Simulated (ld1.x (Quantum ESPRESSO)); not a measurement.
## protactinium (Pa) TM: all-electron and pseudo phase curves

Pa, norm-conserving Troullier–Martins (Kleinman–Bylander form), made with ld1.x (Quantum ESPRESSO) 7.5 (LDA (PZ), scalar-relativistic). Core [Xe] 4f14 5d10 6s2, reference 5f2 6p6 6d1 7s0 7p0 (charge +2). Waves: 7s (bound, empty): rc 2.95 bohr; 6p (bound): rc 2.95 bohr; 5f (bound): rc 1.70 bohr; 6d (bound): rc 2.60 bohr. Local part: the d channel. Core correction: a·sin(br)/r model core, default radius (core density twice the valence density).

The phase is arctan(r·u′/u) with u = r·R(r), unwrapped; energies in Ry, scanned from -5 to 5 Ry. A pole is an energy at which the radial function vanishes at the test radius. The pseudo phase is shifted by a multiple of π to meet the all-electron one at the reference energy, and phase errors are pseudo minus all-electron; the curves can meet again beyond the range given. Levels narrower than the energy grid can be missing from the lists of poles.

Q: For each channel, where are the poles, and over which energies does the pseudopotential scatter like the atom?

A:

```csv
channel,radius (bohr),reference energy (Ry),"poles, all-electron","poles, pseudo",unbroken range about the reference energy with phases within 0.05 rad,phase error 1 Ry above the reference energy (rad)
s,3.18,-1.09,"-4.28, 1.14","-1.15, 1.21",-1.1 to -0.9,+0.036
p,3.18,-2.60,"-2.41, 2.76","-2.42, 2.22",below -0.6,-0.005
d,3.18,-1.05,-0.22,"-0.23, 4.70",below 1.4,-0.003
f,3.18,-1.13,"-1.02, 2.63","-1.02, 3.19",below 0.1,+0.028
```

Note: ghost state, extra bound levels that the all-electron valence spectrum of the same l lacks: s at -15.6 eV. A true bound ghost makes a file unfit for plane-wave use.

Phases in the d channel:

```csv
E (Ry),all-electron,pseudo
-5.00,1.408,1.408
-4.74,1.402,1.402
-4.48,1.395,1.395
-4.22,1.387,1.387
-3.96,1.378,1.378
-3.70,1.367,1.367
-3.44,1.355,1.354
-3.18,1.339,1.339
-2.92,1.320,1.319
-2.66,1.294,1.294
-2.40,1.259,1.259
-2.14,1.207,1.206
-1.88,1.120,1.119
-1.62,0.943,0.942
-1.36,0.447,0.445
-1.10,-0.680,-0.680
-0.84,-1.246,-1.246
-0.58,-1.444,-1.445
-0.32,-1.544,-1.546
-0.06,-1.609,-1.612
0.20,-1.660,-1.664
0.46,-1.706,-1.712
0.72,-1.754,-1.764
0.98,-1.812,-1.829
1.24,-1.890,-1.921
1.50,-2.011,-2.078
1.76,-2.238,-2.412
2.02,-2.742,-3.169
2.28,-3.570,-3.933
2.54,-4.093,-4.270
2.80,-4.325,-4.425
3.06,-4.446,-4.513
3.32,-4.519,-4.570
3.58,-4.569,-4.610
3.84,-4.605,-4.641
4.10,-4.633,-4.666
4.36,-4.656,-4.688
4.62,-4.676,-4.707
4.88,-4.693,-4.725
```

Cost: the calculation behind this took 4.6 s of wall time on one thread (processor not recorded).
